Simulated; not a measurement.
All-electron atom: Og I in [Rn] 5f14 6d10 7s2 7p6 (a chosen configuration; the ground configuration is not known). All-electron calculation, Dirac Kohn-Sham, PBE, spin-unpolarised, spherical densities, finite nucleus; Fermi nuclear charge, rms radius 6.14 fm (estimated from 0.836 A^(1/3) + 0.57 fm). Program: a radial shooting solver on a logarithmic mesh with Libxc functionals.

Unscreened Slater integrals over Kohn-Sham orbitals (hartree). Large and small components are both included.

\begin{tabular}{lr}
integral & value \\ \hline
F0(7p3/2,7p3/2) & 0.30403 \\
F2(7p3/2,7p3/2) & 0.16339 \\
F0(7p3/2,7p1/2) & 0.34840 \\
G2(7p3/2,7p1/2) & 0.14300 \\
F0(7p3/2,7s1/2) & 0.36108 \\
G1(7p3/2,7s1/2) & 0.13976 \\
F0(7p3/2,6d5/2) & 0.37733 \\
F2(7p3/2,6d5/2) & 0.12039 \\
G1(7p3/2,6d5/2) & 0.041748 \\
G3(7p3/2,6d5/2) & 0.035984 \\
F0(7p1/2,7p1/2) & 0.43149 \\
F0(7p1/2,7s1/2) & 0.46047 \\
G1(7p1/2,7s1/2) & 0.31231 \\
F0(7p1/2,6d5/2) & 0.50289 \\
G3(7p1/2,6d5/2) & 0.11751 \\
F0(7s1/2,7s1/2) & 0.49777 \\
F0(7s1/2,6d5/2) & 0.55734 \\
G2(7s1/2,6d5/2) & 0.19384 \\
F0(6d5/2,6d5/2) & 0.67041 \\
F2(6d5/2,6d5/2) & 0.36173 \\
F4(6d5/2,6d5/2) & 0.24616 \\
\end{tabular}

The run behind this took 0.22 s on one thread (processor not recorded).
